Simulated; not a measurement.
Results of a calculation; reference values are marked as such.
Al9+, configuration 1s1 2s2 2p(1/2: 1, 3/2: 0) (not the ground configuration).

Level of theory: Dirac Kohn-Sham, BLYP, spin-unpolarised, spherical densities, finite nucleus; Fermi nuclear charge, rms radius 3.061 fm (a radial shooting solver on a logarithmic mesh with Libxc functionals).

Energy parts (hartree):
total: -134.35386
kinetic: 134.88703
electron-nucleus: -282.48887
Hartree: 20.32185
exchange-correlation: -7.07388

Orbitals (lengths in bohr, moments of r in powers of bohr; r(max) is where P^2 peaks):
| orbital | occ. | eigenvalue (hartree) | <r^4> | r(max) | small-component weight |
|---|---|---|---|---|---|
| 1s1/2 | 1 | -73.24085 | 0.0008467 | 0.07697 | 2.21e-03 |
| 2s1/2 | 2 | -14.50310 | 0.1501 | 0.4302 | 4.56e-04 |
| 2p1/2 | 1 | -13.71471 | 0.1020 | 0.3416 | 4.49e-04 |
| 2p3/2 | 0 | -13.68062 | 0.1030 | 0.3427 | 4.48e-04 |

The highest occupied level is 2p1/2 at -373.20 eV. The density falls to 0.001 e/bohr^3 at r = 1.38 bohr. The electron density at the nucleus is 888.3 e/bohr^3. Summed over all electrons, <r^2> = 0.8448 bohr^2, which gives a Langevin (diamagnetic) susceptibility term of -0.669 x 10^-6 cm^3/mol.

Run time: the run behind this took 0.04 s (wall time) on one thread (processor not recorded).
